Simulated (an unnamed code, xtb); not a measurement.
One start relaxed at several levels (xtb for GFN2-xTB, else the unnamed code in def2-TZVP; the unnamed code runs restricted): CH7FSi2 (intended: SMILES FC[SiH2][SiH3]), flat 2D drawing with 0.05 A of noise.

```xyz
11

F     -0.1765     2.6716    -2.4320
C     -0.1366     1.2840    -1.2964
Si     0.0089     0.0100     0.0052
Si     0.1042    -1.3150     1.2184
H      0.9300     1.1246    -1.5194
H     -1.1402     1.4970    -0.9503
H      1.4486    -0.2609    -0.4543
H     -1.3576     0.2254     0.4472
H      1.4589    -1.5541     0.9722
H     -1.2881    -1.1179     1.6270
H      0.1482    -2.5648     2.3825
```
Charge 0, spin multiplicity 1.

Saddle points are followed down their imaginary modes. Bonds are judged by distance (1.2 times the sum of covalent radii, 1.32 for bridging hydrogen, 1.5 where pieces are held stiffly; atoms across a flat four-ring of two O, N, S or halogen bridges, and doubly bridged s-block atoms, are not joined).

```json
[
 {"level": "GFN2-xTB", "first stationary point": "probably a shallow saddle point (27i cm⁻¹; another run reaches a lower structure with the same bonds)", "lowering from it (kcal/mol)": "0.1", "final structure": "same bonds", "point group": "C1", "C–F bonds (Å)": "1.384", "C–Si bonds (Å)": "1.923", "Si–Si bonds (Å)": "2.314", "lowest mode (cm⁻¹)": "17", "rough cost (core-s, shared machine)": "-"},
 {"level": "PBE", "first stationary point": "minimum", "lowering from it (kcal/mol)": "0.0", "final structure": "same bonds", "point group": "C1", "C–F bonds (Å)": "1.411", "C–Si bonds (Å)": "1.914", "Si–Si bonds (Å)": "2.350", "lowest mode (cm⁻¹)": "58", "rough cost (core-s, shared machine)": "400"},
 {"level": "PBE0", "first stationary point": "minimum", "lowering from it (kcal/mol)": "0.0", "final structure": "same bonds", "point group": "C1", "C–F bonds (Å)": "___", "C–Si bonds (Å)": "___", "Si–Si bonds (Å)": "___", "lowest mode (cm⁻¹)": "60", "rough cost (core-s, shared machine)": "700"}
]
```

Problem. Estimate the withheld PBE0 entries.

Solution. 
- PBE0, C–F bonds (Å): 1.391
- PBE0, C–Si bonds (Å): 1.903
- PBE0, Si–Si bonds (Å): 2.342
